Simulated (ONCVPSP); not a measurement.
## Building the ONCV potential for copper (Cu) (LDA (Perdew-Zunger), scalar-relativistic).

```json
{
  "Element": "Cu (Z = 29)",
  "Generator": "ONCVPSP 4.0.1",
  "Type": "optimised norm-conserving Vanderbilt (ONCV)",
  "Functional": "LDA (Perdew-Zunger)",
  "Relativity": "scalar-relativistic",
  "Frozen core": "[Ar]",
  "Valence charge": "11",
  "Reference configuration": "3d10 4p1",
  "Partial waves": "s scattering state at 0.39 Ha: rc 1.90 bohr, ncon 4, nbas 9, qcut 3.9 1/bohr, 2 projectors, debl 3.6 Ha; 4p: rc 2.30 bohr, ncon 4, nbas 7, qcut 4.2 1/bohr, 1 projector; 3d: rc 0.80 bohr, ncon 4, nbas 8, qcut 13.1 1/bohr, 2 projectors, debl 1.7 Ha",
  "Local potential": "polynomial inside 0.65 bohr (lpopt 5, dvloc0 0 Ha)",
  "Core correction": "Teter function, fcfact 5.5, rcfact 1.4"
}
```

In the s channel the program set the typed energies aside and used 0.050, 3.650 Ha.

What the tests gave:

- Cutoffs needed: 320 Ha and 383 Ha (the cutoffs (Ha) at which the residual kinetic energy of the hardest occupied pseudo-wave falls to 1 and 0.1 mHa per electron)
- Ghost test: ghosts flagged at negative energy: s at -299.5 eV, p at -102.9 eV (a further GHOST(-) flag falls on a real empty level of the atom); no localised positive-energy state flagged; a true bound ghost makes a file unfit for plane-wave use
- Configuration tests: 2 of 4 tests not solved or not reliable
- rms error of d²Exc/dni dnj: 8.53 mHa without and 1.93 mHa with the model core

Generation and tests took about 2.8 s on one core of a shared server CPU.
